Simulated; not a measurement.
Geometry optimisation, DFT PBE-D3(BJ), scalar-relativistic, plane waves, PAW.

Input file:

```yaml
crystal:
  lattice:
    - [8.004449, 0.0, 0.0]
    - [4.002224, 6.932056, 0.0]
    - [0.0, 0.0, 20.174753]
  atoms:
    - { symbol: H, position: [0.16666667, 0.16666667, 0.0495669] }
    - { symbol: H, position: [0.66666666, 0.16666667, 0.0495669] }
    - { symbol: H, position: [0.16666669, 0.66666666, 0.0495669] }
    - { symbol: H, position: [0.66666668, 0.66666666, 0.0495669] }
    - { symbol: Ge, position: [0.16666667, 0.16666667, 0.1263956] }
    - { symbol: Ge, position: [0.66666666, 0.16666667, 0.1263956] }
    - { symbol: Ge, position: [0.16666669, 0.66666666, 0.1263956] }
    - { symbol: Ge, position: [0.66666668, 0.66666666, 0.1263956] }
    - { symbol: Ge, position: [-0.16666665, 0.33333333, 0.16688931] }
    - { symbol: Ge, position: [0.33333334, 0.33333333, 0.16688931] }
    - { symbol: Ge, position: [-0.16666662, 0.83333333, 0.16688931] }
    - { symbol: Ge, position: [0.33333336, 0.83333333, 0.16688931] }
    - { symbol: Ge, position: [-0.16666665, 0.33333333, 0.28837045] }
    - { symbol: Ge, position: [0.33333334, 0.33333333, 0.28837045] }
    - { symbol: Ge, position: [-0.16666662, 0.83333333, 0.28837045] }
    - { symbol: Ge, position: [0.33333336, 0.83333333, 0.28837045] }
    - { symbol: Ge, position: [0.0, 0.0, 0.32886416] }
    - { symbol: Ge, position: [0.49999999, 0.0, 0.32886416] }
    - { symbol: Ge, position: [2.0e-08, 0.5, 0.32886416] }
    - { symbol: Ge, position: [0.50000001, 0.5, 0.32886416] }
    - { symbol: H, position: [2.0e-08, 0.5, 0.40519719] }
    - { symbol: H, position: [0.50000001, 0.5, 0.40519719] }
    - { symbol: B, position: [0.1666667, 0.83333333, 0.41659757] }
    - { symbol: Cl, position: [6.0e-08, 1.16666666, 0.41957159] }
    - { symbol: Cl, position: [0.3970019, 0.80454206, 0.43944792] }
    - { symbol: Cl, position: [-0.03487341, 1.06367107, 0.43944792] }
basis:
  ecutwfc: 420.0
kpoints:
  mp_grid: { grid: [2, 2, 1] }
hamiltonian:
  xc: pbe
  dispersion: d3bj
  pseudopotentials: { kind: paw, paw: { folder: soft_1 } }
scf:
  occupations: { method: fermi_dirac, width: 0.05 }
  lower_state_search: "off"
relax:
  f_tol: 0.03
  max_steps: 60
  adjacent_minimum: "off"
  constraints: [{ sites: [0, 1, 2, 3, 4, 5, 6, 7] }]
```

Launched with:

```bash
$ dft run input.yaml --threads 4 --pin off --max-ram 10240MiB --backend cpu --events-out ev --progress --plain --runs-dir out
```

Problem. Where does it end, and by what steps?

Solution. The run converged. The force dipped under the threshold on the way, but the program's further checks kept it going. Limits of this set-up: coarse k mesh, thin slab, slab without dipole correction, a typed lattice constant that wasn't relaxed here. After 40 steps the energy has fallen by 65.743 eV; Cl26 moved furthest, 4.01 Å. The start is strongly strained (largest force component 177 eV/Å), so its close contacts needn't be bonds. Parted: Ge17–Cl24 (2.26 → 3.31 Å), Ge17–Cl26 (2.27 → 4.50 Å), B23–Cl26 (1.80 → 4.00 Å), Cl24–Cl26 (1.07 → 4.33 Å). Joined: Ge18–Cl26 (4.58 → 2.22 Å).

```json
{"step": "0", "energy less start (eV)": "0.0000", "largest force component (eV/Å)": "176.700", "accepted": "yes"}
{"step": "2", "energy less start (eV)": "-53.6566", "largest force component (eV/Å)": "16.560", "accepted": "yes"}
{"step": "4", "energy less start (eV)": "-58.9749", "largest force component (eV/Å)": "3.899", "accepted": "yes"}
{"step": "6", "energy less start (eV)": "-60.8318", "largest force component (eV/Å)": "3.003", "accepted": "yes"}
{"step": "8", "energy less start (eV)": "-62.1816", "largest force component (eV/Å)": "2.535", "accepted": "yes"}
{"step": "10", "energy less start (eV)": "-63.0859", "largest force component (eV/Å)": "0.487", "accepted": "yes"}
{"step": "12", "energy less start (eV)": "-63.9336", "largest force component (eV/Å)": "1.516", "accepted": "yes"}
{"step": "14", "energy less start (eV)": "-64.6537", "largest force component (eV/Å)": "0.469", "accepted": "yes"}
{"step": "16", "energy less start (eV)": "-64.7501", "largest force component (eV/Å)": "0.116", "accepted": "yes"}
{"step": "18", "energy less start (eV)": "-64.7729", "largest force component (eV/Å)": "0.026", "accepted": "yes"}
{"step": "20", "energy less start (eV)": "-64.7749", "largest force component (eV/Å)": "0.028", "accepted": "yes"}
{"step": "22", "energy less start (eV)": "-64.7887", "largest force component (eV/Å)": "0.155", "accepted": "yes"}
{"step": "24", "energy less start (eV)": "-64.8337", "largest force component (eV/Å)": "0.147", "accepted": "yes"}
{"step": "26", "energy less start (eV)": "-64.9573", "largest force component (eV/Å)": "0.234", "accepted": "yes"}
{"step": "28", "energy less start (eV)": "-65.1122", "largest force component (eV/Å)": "0.188", "accepted": "yes"}
{"step": "30", "energy less start (eV)": "-65.2310", "largest force component (eV/Å)": "0.491", "accepted": "yes"}
{"step": "32", "energy less start (eV)": "-65.3361", "largest force component (eV/Å)": "0.543", "accepted": "yes"}
{"step": "34", "energy less start (eV)": "-65.5332", "largest force component (eV/Å)": "0.255", "accepted": "yes"}
{"step": "36", "energy less start (eV)": "-65.6934", "largest force component (eV/Å)": "0.167", "accepted": "yes"}
{"step": "38", "energy less start (eV)": "-65.7374", "largest force component (eV/Å)": "0.245", "accepted": "yes"}
{"step": "40", "energy less start (eV)": "-65.7427", "largest force component (eV/Å)": "0.020", "accepted": "yes"}
```

```xyz
26
Lattice="8.0044 0.0000 0.0000 4.0022 6.9321 0.0000 0.0000 0.0000 20.1748" Properties=species:S:1:pos:R:3
H 2.001 1.155 1.000
H 6.003 1.155 1.000
H 4.002 4.621 1.000
H 8.004 4.621 1.000
Ge 2.001 1.155 2.550
Ge 6.003 1.155 2.550
Ge 4.002 4.621 2.550
Ge 8.004 4.621 2.550
Ge 0.000 2.311 3.345
Ge 4.002 2.311 3.344
Ge 2.004 5.777 3.342
Ge 6.000 5.778 3.343
Ge -0.002 2.312 5.786
Ge 4.003 2.337 5.792
Ge 2.033 5.756 5.791
Ge 5.969 5.757 5.791
Ge -0.001 0.025 6.645
Ge 4.001 -0.006 6.492
Ge 1.992 3.456 6.606
Ge 6.012 3.458 6.608
H 1.988 3.454 8.150
H 6.014 3.456 8.151
B 3.994 6.893 8.703
Cl 3.979 8.370 9.637
Cl 4.000 5.347 9.520
Cl -0.002 6.924 8.713
```

Whether the end is a true minimum wasn't checked by a vibrational analysis.

Run time: 4.3 min on 4 threads of Intel(R) Xeon(R) CPU @ 2.60GHz (Ice Lake), on a shared host, peak memory 3.3 GiB.
